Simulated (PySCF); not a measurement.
C₂H₄BFO₂, SMILES [C@H]1(O)B(OC1)F. Heavy atoms are numbered as in [OH:1][C@@H:2]1[CH2:3][O:4][B:5]1[F:6]. Hydrogens are named by the atom that carries them.

Geometry optimised at PBE0-D3(BJ)/def2-SVP. The structure was generated by enumeration; whether it is a known compound was not checked. Other conformers were not sampled.

Level of theory: M06-2X/def2-TZVP in PySCF.

ESP charges are fitted to the potential on shells at 1.4 to 2.0 van der Waals radii. Atomic charges (e), one atom of each kind:

| atom | ESP fit | Mulliken | Löwdin | meta-Löwdin | IAO |
|---|---|---|---|---|---|
| O1 (OH) | -0.60 | -0.45 | 0.01 | -0.52 | -0.54 |
| C2 (CH) | -0.02 | -0.14 | -0.28 | -0.03 | -0.10 |
| C3 (CH2) | 0.10 | -0.04 | -0.19 | 0.01 | -0.05 |
| O4 | -0.39 | -0.29 | 0.35 | -0.41 | -0.45 |
| B5 | 0.49 | 0.48 | -0.83 | 0.56 | 0.65 |
| F6 | -0.25 | -0.28 | 0.34 | -0.29 | -0.32 |
| H on O1 | 0.42 | 0.32 | 0.18 | 0.34 | 0.36 |
| H on C2 | 0.12 | 0.14 | 0.17 | 0.13 | 0.16 |
| H on C3 | 0.07 | 0.13 | 0.13 | 0.11 | 0.14 |

Computed Mayer and Wiberg (Löwdin basis) orders of the bonds:
| bond | Mayer | Wiberg |
|---|---|---|
| O1–C2 | 1.01 | 1.61 |
| C2–C3 | 0.91 | 1.12 |
| C3–O4 | 0.88 | 1.25 |
| C2–B5 | 1.00 | 1.10 |
| O4–B5 | 1.33 | 1.85 |
| B5–F6 | 1.12 | 2.10 |
